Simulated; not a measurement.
Input (CCSD(T)/aug-cc-pV(D+d)Z):
A basis named .json is the Basis Set Exchange file of that set.

Input:
```yaml
crystal:
  periodic: [false, false, false]
  atoms:
    - {symbol: F, position_ang: [-0.00000000, -0.00000000, -1.11767544]}
    - {symbol: S, position_ang: [0.00000000, 0.00000000, 0.62869244]}
basis:
  gaussian:
    orbitals: aug-cc-pV_D+d_Z.json
total_charge: -1
magnetization: {spin_polarized: false}
correlation: {method: ccsd_t, electrons: outside_noble_gas}
output: {forces: true}
```

Output:

```
Functional definition: HF
integrals: 0.02 GiB planned
522 factors; integrals over basis functions are off by at most 7.9e-4 eV
mean field: 0.10 GiB planned
mean field evaluation 1: about -13520.7571 eV, gradient 3.7e1 eV
mean field evaluation 2: about -13520.7584 eV, gradient 3.7e1 eV
mean field evaluation 4: about -13523.4348 eV, gradient 2.4e0 eV
mean field evaluation 8: about -13523.4601 eV, gradient 1.0e-3 eV
mean field evaluation 16: about -13523.4587 eV, gradient 2.6e-1 eV
mean field evaluation 32: about -13513.5245 eV, gradient 4.2e1 eV
mean field -13523.46009101 eV, -496.9779918143 hartree, gradient 1.9e-6 eV, S^2 0.000000; 0 other end points of the search recorded, 0 dependent functions left out
6 core orbitals not correlated
reference -13523.46009101 eV, -496.9779918143 hartree; 7, 7 occupied and 42, 42 virtual orbitals, 522 factors
densities: 0.11 GiB planned
second order -9.67465184 eV of doubles, -0.00000000 eV of singles
coupled cluster: 0.10 GiB planned
cycle   1  -9.77389176 eV  change   -9.9e-2 eV  update   9.5e-2
cycle   2  -10.04918865 eV  change   -2.8e-1 eV  update   3.3e-2
cycle   3  -10.13653876 eV  change   -8.7e-2 eV  update   1.7e-2
cycle   4  -10.13143398 eV  change    5.1e-3 eV  update   3.4e-3
cycle   5  -10.12962189 eV  change    1.8e-3 eV  update   1.5e-3
cycle   6  -10.12987553 eV  change   -2.5e-4 eV  update   5.5e-4
cycle   7  -10.12987624 eV  change   -7.1e-7 eV  update   2.2e-4
cycle   8  -10.12983297 eV  change    4.3e-5 eV  update   6.7e-5
cycle   9  -10.12985802 eV  change   -2.5e-5 eV  update   2.3e-5
cycle  10  -10.12986978 eV  change   -1.2e-5 eV  update   7.3e-6
cycle  11  -10.12986433 eV  change    5.4e-6 eV  update   2.6e-6
perturbative correction -0.31831621 eV, -0.0116979049 hartree
the calculation of the forces begins
Total energy: -13533.90827155 eV, -497.3619553671 hartree
Atom 0 at    -0.000000    -0.000000    -1.117675 Å, force    -0.000000    -0.000000    -0.435418 eV/Å
Atom 1 at     0.000000     0.000000     0.628692 Å, force     0.000000     0.000000     0.435418 eV/Å
Dipole moment:    -0.000000    -0.000000    -0.197803 e Å
```
